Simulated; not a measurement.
CH6AlFSi2 can be A, `F[Si]1([SiH3])[CH2][AlH]1`, or B, `[F][Al]1[SiH2]C[SiH2]1`.

Isolated molecules relaxed with PBE0-D4/def2-TZVP; ΔE leaves out vibrations. CBS: MP2 limit from def2 TZ/QZ plus the TZ coupled-cluster correction, frozen cores. Functionals use def2-TZVPP. B3LYP here is the variant with VWN-RPA as its local correlation; programs differ in this.

(1) Which isomer does CCSD(T)/CBS put lower? Give the gap. (Estimate.)

(2) Give E(B) − E(A) in kcal/mol with HF/def2-TZVPP, CCSD/def2-TZVPP, B3LYP, B3LYP-D4, CCSD(T)/def2-TZVPP, PBE0-D4, r2SCAN-D4. (Estimate.)

Largest T1 diagnostic: 0.014.

Results:

(1) The program gave: B, by 37.5 kcal/mol.

(2) Computed: HF/def2-TZVPP -37.6, CCSD/def2-TZVPP -38.1, B3LYP -35.8, B3LYP-D4 -36.1, CCSD(T)/def2-TZVPP -37.8, PBE0-D4 -37.2, r2SCAN-D4 -35.3. None reverses the order clearly.

From PBE to PBE0 (25 % exact exchange), in def2-TZVPP and without D4, E(B) − E(A) moves by −1.4 kcal/mol.

Wall-clock times of runs on species here (11 atoms): PBE0-D4/def2-TZVPP single point (2 runs), 4 to 4.1 s each; CCSD(T)/def2-TZVPP single point (2 runs), 2.8 to 2.9 min each. They ran on 4 threads of Arm Neoverse V1. The hosts were shared with other jobs. The program was a development build.
